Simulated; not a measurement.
Program: an electronic-structure code. Geometries: PBE0-D4/def2-TZVP. ΔE: electronic, gas phase. CBS: MP2 limit from def2 TZ/QZ plus the TZ coupled-cluster correction, frozen cores. DFT in def2-TZVPP. B3LYP here is the variant with VWN-RPA as its local correlation; programs differ in this. For Ge outer-core shells are correlated without core-valence functions, which leaves a few kJ/mol of doubt a bond. Scalar relativity is left out up to krypton. One conformer a species, not always the lowest.

Consider the ligand exchange at a Ge–O bond: `[F][GeH2][O][GeH3]` + `OC(F)(F)F` → `[F][GeH2][O]C(F)(F)F` + `[OH][GeH3]`.

`[F][GeH2][O][GeH3]`:

```xyz
9

F    -2.232    0.068   -0.380
Ge   -1.071   -1.173   -0.001
O     0.498   -0.541   -0.439
Ge    1.196    1.049   -0.029
H    -1.370   -2.374   -0.899
H    -1.188   -1.393    1.513
H     0.767    2.061   -1.100
H     2.714    0.835   -0.027
H     0.686    1.468    1.363
```

`OC(F)(F)F`:

Z-matrix (Å, degrees):
```
C
F 1 1.340
F 1 1.319 2 108.6
O 1 1.341 2 112.3 3 -120.0
F 1 1.340 2 106.5 3 116.8
H 4 0.964 1 109.1 2 -59.9
```

`[F][GeH2][O]C(F)(F)F`:

Cartesian coordinates in Å:
```
F 1.304 1.501 1.107
Ge 0.061 1.421 -0.086
O -0.784 -0.139 0.176
C -0.227 -1.337 0.042
F -1.123 -2.212 -0.406
F 0.803 -1.330 -0.828
F 0.248 -1.800 1.200
H -1.010 2.449 0.251
H 0.728 1.446 -1.456
```

`[OH][GeH3]`:

```xyz
6

O    -1.087    0.798   -0.252
Ge    0.254   -0.357   -0.042
H    -0.982    1.588    0.283
H    -0.104   -1.524   -0.965
H     0.334   -0.807    1.430
H     1.584    0.302   -0.455
```

| species | B3LYP energy (Eh) |
| --- | --- |
| `[F][GeH2][O][GeH3]` | -4332.32677 |
| `OC(F)(F)F` | -413.66231 |
| `[F][GeH2][O]C(F)(F)F` | -2591.25653 |
| `[OH][GeH3]` | -2154.72772 |

(1) Work out ΔE.

Largest T1 diagnostic among the species: 0.012.

Results:

(1) ΔE = (-2591.25653) + (-2154.72772) − (-4332.32677) − (-413.66231) = 0.00483 Eh = +0.13 eV. CCSD(T)/CBS gives +0.16 eV.

Wall times of runs on species here (6 to 9 atoms): PBE0-D4/def2-TZVPP single point (4 runs), 0.4 to 9 s each on 2 to 4 threads; CCSD(T)/def2-TZVPP single point (4 runs), 2.5 s to 3.9 min each on 2 to 4 threads, plus one NVIDIA H100 GPU for one of the runs; PBE0-D4/def2-TZVP relaxation (4 runs), 2.2 to 49 s each on 2 to 4 threads, plus one NVIDIA H100 GPU for one of the runs; PBE0-D4/def2-TZVP vibrational analysis (2 runs), 11 to 60 s each on 2 to 4 threads. They ran on various AMD EPYC, Arm Neoverse and Intel Xeon processors (where recorded). Some hosts and some GPUs were shared, and the program was a development build.
